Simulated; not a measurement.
Reactions of `[SiH3][O][Sn][Cl]`.

Computed with an electronic-structure code on PBE0-D4/def2-TZVP structures; ΔE is electronic, products minus reactants. CBS: MP2 limit from def2 TZ/QZ plus the TZ coupled-cluster correction, frozen cores. This one scheme is used for every species. Functionals use def2-TZVPP. Elements past krypton have def2 core potentials. For Br, Ga, Ge, Sn outer-core shells are correlated without core-valence functions, which leaves a few kJ/mol of doubt a bond. Scalar relativity is left out up to krypton. One conformer a species, not always the lowest.

```json
{"reaction": "`[SiH3][O][Sn][Cl]` + `S[CH2][GeH3]` → `[SiH3]S[CH2][GeH3]` + `[OH][Sn][Cl]`", "MP2/CBS(def2) (kcal/mol)": "13.0", "CCSD/CBS(def2) (kcal/mol)": "14.3", "r2SCAN-D4 (kcal/mol)": "12.1", "PBE-D4 (kcal/mol)": "9.7", "CCSD(T)/CBS(def2) (kcal/mol)": "13.4"}
{"reaction": "`[SiH3][O][Sn][Cl]` + `[NH2][GaH][SiH3]` → `[SiH3][NH][GaH][SiH3]` + `[OH][Sn][Cl]`", "MP2/CBS(def2) (kcal/mol)": "14.0", "CCSD/CBS(def2) (kcal/mol)": "14.3", "r2SCAN-D4 (kcal/mol)": "13.4", "PBE-D4 (kcal/mol)": "12.1", "CCSD(T)/CBS(def2) (kcal/mol)": "13.8"}
{"reaction": "`[SiH3][O][Sn][Cl]` + HBr → `[Cl][Sn][Br]` + `O[SiH3]`", "MP2/CBS(def2) (kcal/mol)": "-13.2", "CCSD/CBS(def2) (kcal/mol)": "-13.1", "r2SCAN-D4 (kcal/mol)": "-13.8", "PBE-D4 (kcal/mol)": "-14.2", "CCSD(T)/CBS(def2) (kcal/mol)": "-12.6"}
{"reaction": "`[SiH3][O][Sn][Cl]` + `[OH][Ga]([OH])[Br]` → `[OH][Ga]([Br])[O][SiH3]` + `[OH][Sn][Cl]`", "MP2/CBS(def2) (kcal/mol)": "3.6", "CCSD/CBS(def2) (kcal/mol)": "3.3", "r2SCAN-D4 (kcal/mol)": "3.0", "PBE-D4 (kcal/mol)": "3.4", "CCSD(T)/CBS(def2) (kcal/mol)": "3.3"}
{"reaction": "`[SiH3][O][Sn][Cl]` + `CC=N` → `C/C=N\\[SiH3]` + `[OH][Sn][Cl]`", "MP2/CBS(def2) (kcal/mol)": "19.7", "CCSD/CBS(def2) (kcal/mol)": "20.5", "r2SCAN-D4 (kcal/mol)": "18.2", "PBE-D4 (kcal/mol)": "16.5", "CCSD(T)/CBS(def2) (kcal/mol)": "19.9"}
{"reaction": "`[SiH3][O][Sn][Cl]` + `OBOCF` → `FCOBO[SiH3]` + `[OH][Sn][Cl]`", "MP2/CBS(def2) (kcal/mol)": "6.6", "CCSD/CBS(def2) (kcal/mol)": "6.3", "r2SCAN-D4 (kcal/mol)": "5.9", "PBE-D4 (kcal/mol)": "6.2", "CCSD(T)/CBS(def2) (kcal/mol)": "6.2"}
{"reaction": "`[SiH3][O][Sn][Cl]` + CH₃OH → `C[O][Sn][Cl]` + `O[SiH3]`", "MP2/CBS(def2) (kcal/mol)": "3.5", "CCSD/CBS(def2) (kcal/mol)": "4.2", "r2SCAN-D4 (kcal/mol)": "2.8", "PBE-D4 (kcal/mol)": "2.3", "CCSD(T)/CBS(def2) (kcal/mol)": "3.8"}
```

Largest T1 diagnostic: 0.017, for `C[O][Sn][Cl]`.

Wall-clock times of runs on species here (2 to 12 atoms): PBE-D4/def2-TZVPP single point (17 runs), 0.55 to 4.4 s each on 2 to 4 threads; r2SCAN-D4/def2-TZVPP single point (17 runs), 1.1 to 8 s each on 2 to 4 threads; PBE0-D4/def2-TZVP relaxation (17 runs), 2.5 to 98 s each on 2 to 4 threads, plus one NVIDIA H100 GPU for one of the runs; PBE0-D4/def2-TZVP vibrational analysis (16 runs), 3.5 s to 3.5 min each on 2 to 4 threads, plus one NVIDIA H100 GPU for one of the runs. They ran on various AMD EPYC, Arm Neoverse and Intel Xeon processors (where recorded). Some hosts and some GPUs were shared, and the program was a development build.
